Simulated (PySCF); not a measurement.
Intended: ClRb, charge -1, doublet, at a GFN2-xTB geometry (such geometries of metal compounds can be far from the true shape) (a state made from the parent by changing its charge; the spin is typed, not shown lowest) (all electrons, no relativity) (in this run its highest filled SCF level lies above zero, so its values depend strongly on the basis, on diffuse functions most of all), B3LYP/3-21G (PySCF).

Input for PySCF:
```python
from pyscf import gto, scf, dft

mol = gto.M(
    atom='''
Rb   -0.00000000   -0.00000000   -1.23734053
Cl    0.00000000    0.00000000    2.69303528
''',
    basis='3-21g',
    charge=-1,
    spin=1,
    verbose=5,
)

mf = dft.UKS(mol)
mf.xc_code = 'b3lyp'
mf.kernel()
```

Output, abridged:

```
PySCF version 2.14.0

[INPUT] verbose = 5
[INPUT] max_memory = 4000
[INPUT] num. atoms = 2
[INPUT] num. electrons = 55
[INPUT] charge = -1
[INPUT] spin (= nelec alpha-beta = 2S) = 1
[INPUT] symmetry False subgroup None
[INPUT] Mole.unit = angstrom
[INPUT] Symbol           X                Y                Z      unit          X                Y                Z       unit  Magmom
[...]
[INPUT] ---------------- BASIS SET ----------------
[INPUT] l, kappa, [nprim/nctr], expnt,             c_1 c_2 ...
[INPUT] Rb
[...]
                                1033.0007         0.37195
                                226.90861         0.685729
[...]
                                66.26058          0.090751
                                20.91945          0.963941
[...]
                                7.877468          0.278357
                                2.705271          0.90761
[...]
                                0.723056          0.509699
                                0.259838          0.698246
[...]
                                0.033997          1.14155
[...]
                                66.26058          0.589125
                                20.91945          0.425825
[...]
                                7.877468          0.494454
                                2.705271          0.571857
[...]
                                0.723056          0.495173
                                0.259838          0.573724
[...]
                                0.033997          0.999865
[...]
                                10.840885         0.512725
                                3.050834          0.56998
[INPUT] Cl
[...]
                                207.857           0.380363
                                45.1554           0.67819
[...]
                                13.9765           0.0511338
                                3.8871            0.991337
[...]
                                0.526955          1.18252
[...]
                                13.9765           0.458682
                                3.8871            0.601962
[...]
                                0.526955          0.822321
[...]
nuclear repulsion = 84.6871855922297
number of shells = 19
number of NR pGTOs = 93
number of NR cGTOs = 39
basis = 3-21g
ecp = {}

******** <class 'pyscf.dft.uks.UKS'> ********
method = UKS
initial guess = minao
damping factor = 0
level_shift factor = 0
DIIS = <class 'pyscf.scf.diis.CDIIS'>
diis_start_cycle = 1
diis_space = 8
diis_damp = 0
[...]
 -7.94012919e+00 -7.94012919e+00 -7.93929040e+00 -6.63509624e+00
 -6.63317976e+00 -6.63317976e+00 -3.67255149e+00 -3.67255149e+00
 -3.67196022e+00 -3.67196022e+00 -3.67175988e+00 -1.02160053e+00
 -4.73739467e-01 -4.73739467e-01 -4.68143195e-01 -4.31300917e-01
 -2.39003218e-02 -1.42413574e-02 -1.42413574e-02  3.31103845e-02
  7.09019716e-02  7.09019716e-02  8.84576050e-02  1.17501143e-01
  1.35978330e-01  1.35978330e-01  1.65535595e-01  7.12459705e-01
  7.74686294e-01  7.74686294e-01  8.13003594e-01]
multiplicity <S^2> = 0.7505072  2S+1 = 2.0005071
nelec by numeric integration = [27.99999831 26.99999766]
E1 = -4877.276234046936  E2 = 1413.3425050345536  Ecoul = 1536.015404997242  Exc = -122.67289996268843
cycle= 9 E= -3379.24654342015  delta_E= -9.23e-10  |g|= 1.28e-06  |ddm|= 0.000102
  alpha mo_energy =
[-5.37282459e+02 -9.92981706e+01 -7.08206594e+01 -6.41179905e+01
 -6.41179905e+01 -6.41178816e+01 -1.03312794e+01 -8.76507011e+00
 -7.94033263e+00 -7.94033263e+00 -7.93953691e+00 -6.63536308e+00
 -6.63321764e+00 -6.63321764e+00 -3.67275867e+00 -3.67275867e+00
 -3.67219950e+00 -3.67219950e+00 -3.67200986e+00 -1.02252863e+00
 -4.75120051e-01 -4.75120051e-01 -4.69665280e-01 -4.31694601e-01
 -2.51685658e-02 -1.44683292e-02 -1.44683292e-02  1.58055377e-02
  6.27486072e-02  6.27486072e-02  8.12222655e-02  1.08934875e-01
  1.25339692e-01  1.25339692e-01  1.57686481e-01  7.11835098e-01
  7.74489614e-01  7.74489614e-01  8.11716961e-01]
  beta  mo_energy =
[-5.37282316e+02 -9.92980872e+01 -7.08205487e+01 -6.41178880e+01
 -6.41178880e+01 -6.41177496e+01 -1.03310802e+01 -8.76498008e+00
 -7.94013362e+00 -7.94013362e+00 -7.93929485e+00 -6.63509903e+00
 -6.63318250e+00 -6.63318250e+00 -3.67255593e+00 -3.67255593e+00
 -3.67196467e+00 -3.67196467e+00 -3.67176434e+00 -1.02160453e+00
 -4.73743335e-01 -4.73743335e-01 -4.68147087e-01 -4.31303189e-01
 -2.39024336e-02 -1.42434125e-02 -1.42434125e-02  3.31087125e-02
  7.09007610e-02  7.09007610e-02  8.84562186e-02  1.17499712e-01
  1.35976776e-01  1.35976776e-01  1.65533988e-01  7.12457854e-01
  7.74684429e-01  7.74684429e-01  8.13001645e-01]
multiplicity <S^2> = 0.75050718  2S+1 = 2.0005071
nelec by numeric integration = [27.99999831 26.99999766]
E1 = -4877.276293183347  E2 = 1413.3425641709698  Ecoul = 1536.0154677004414  Exc = -122.67290352947148
Extra cycle  E= -3379.24654342015  delta_E= 5.91e-12  |g|= 1.79e-06  |ddm|= 7.36e-06
converged SCF energy = -3379.24654342015  <S^2> = 0.75050718  2S+1 = 2.0005071
```

Task: What went wrong, and how is it mended?

Result: The functional was set on a name that is no attribute, so the default LDA ran. The run ends without an error, but with the wrong result: -3379.24654 Eh against -3384.59558 Eh for the correct input (5.35 Eh). Signs: functional in use LDA,VWN in place of b3lyp. Mend: mf.xc.
```diff
 mf = dft.UKS(mol)
-mf.xc_code = 'b3lyp'
+mf.xc = 'b3lyp'
 mf.kernel()
```
